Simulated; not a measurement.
`F[Si](F)(Cl)[NH][GeH2][Cl]` + `C=O` → `O=[CH][GeH2][Cl]` + `N[Si](F)(F)Cl`  (formal exchange of groups at a Ge–N bond)

Gas-phase electronic energies from the program, PBE0-D4/def2-TZVP geometries. CBS: MP2 limit from def2 TZ/QZ plus the TZ coupled-cluster correction, frozen cores. This one scheme is used for every species. Functionals use def2-TZVPP. B3LYP here is the variant with VWN-RPA as its local correlation; programs differ in this. For Ge outer-core shells are correlated without core-valence functions, which leaves a few kJ/mol of doubt a bond. Scalar relativity is left out up to krypton. One conformer a species, not always the lowest.

```tsv
level	ΔE (kJ/mol)
B3LYP-D4	40.6
PBE0	31.0
HF/def2-QZVPP	49.2
HF/CBS(def2)	49.2
```

(1) What does CCSD(T)/CBS give? (Best estimate.)

Largest T1 diagnostic among the species: 0.015.

Answers

(1) The calculation gave: +46.3 kJ/mol. The listed levels differ from it by -5.7, -15.3, 2.9, 2.9 kJ/mol.

The D4 term adds +11.5 kJ/mol with B3LYP and +6.6 kJ/mol with PBE0; it sums over pairs of atoms, weighted by their polarisabilities, and B3LYP, whose exchange is more repulsive, gets the larger term. From PBE to PBE0 (25 % exact exchange), in def2-TZVPP and without D4, ΔE moves by +8.1 kJ/mol.

CCSD(T)/CBS has its own doubt, a few kJ/mol and more with outer-core shells, so smaller differences from it don't rank the levels.

Wall times of runs on species here (4 to 10 atoms): PBE0-D4/def2-TZVPP single point (4 runs), 0.35 to 8.5 s each on 2 threads, plus one NVIDIA H100 GPU for one of the runs; PBE0-D4/def2-TZVP vibrational analysis (2 runs), 4 s to 2.1 min each on 2 threads. They ran on AMD EPYC 7R13 or Arm Neoverse V2 (where recorded). Some hosts and some GPUs were shared with other jobs. The program was a development build.
